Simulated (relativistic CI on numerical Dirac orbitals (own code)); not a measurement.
**Radial parameters of Ts IV**

Computed by Dirac-Coulomb-Breit CI, KLI orbitals optimised for each configuration, a model potential for QED, valence Slater integrals scaled by 0.85, P86 correlation energy added to each configuration (own radial code, finite nucleus).

Slater integrals F^k, G^k are unscaled and averaged over j, outside the closed core [Rn] 5f14 6d10; ζ comes from projecting the Hamiltonian with its Breit term on Σ l·s of the shell.

- 7s2.7p2: F^2(7p,7p) = 43957, ζ(7p) = 60412 cm⁻¹; <r>(7p) = 2.419, <r^2>(7p) = 6.588 (bohr units).
- 7s2.7p.7d: ζ(7p) = 62950, F^2(7p,7d) = 28268, G^1(7p,7d) = 25368, G^3(7p,7d) = 16621, ζ(7d) = 1826.9 cm⁻¹; <r>(7p) = 2.398, <r^2>(7p) = 6.487, <r>(7d) = 3.657, <r^2>(7d) = 14.9 (bohr units).
- 7s.7p3: F^2(7p,7p) = 44242, G^1(7s,7p) = 48884, ζ(7p) = 60014 cm⁻¹; <r>(7s) = 1.813, <r^2>(7s) = 3.655, <r>(7p) = 2.403, <r^2>(7p) = 6.499 (bohr units).

In this model ζ of a weakly bound d, f or g electron outside closed shells comes out too small, for d by up to a factor of two or three and at times with the wrong sign; that of an outer p electron is too small as well.

For a near-neutral ion this model can misplace configurations by up to about 10,000 cm⁻¹ (more where the count of f electrons changes) and terms by 10 to 25 % of their spread. Rates follow the energies as ν³ (E1, M1) or ν⁵ (E2), so they and the lifetimes can be off by large factors. The fine structure of a lone outer electron comes out too small, for d and f at times inverted, and misplaced configurations move strength between like terms.

Averages of the first 10 configurations, taken without configuration mixing, which lowers the lowest level and can move excited configurations by several eV; other configurations of the list can lie among them:

| Configuration | Parity | States | Average energy above the lowest level (eV) |
| --- | --- | --- | --- |
| 7s2.7p2 | even | 15 | 14.6 |
| 7s2.7p.7d | odd | 60 | 31.0 |
| 7s.7p3 | odd | 40 | 35.1 |
| 7s2.7p.8s | odd | 12 | 28.6 |
| 7s2.7d2 | even | 45 | 48.3 |
| 7s2.7p.7f | even | 84 | 40.1 |
| 7s2.6f2 | even | 91 | 52.4 |
| 7s2.7p.8p | even | 36 | 34.0 |
| 7s2.7p.6f | even | 84 | 33.5 |
| 7p4 | even | 15 | 57.9 |

Run time: the run behind this needed 3 s of wall time on one thread (processor not recorded).
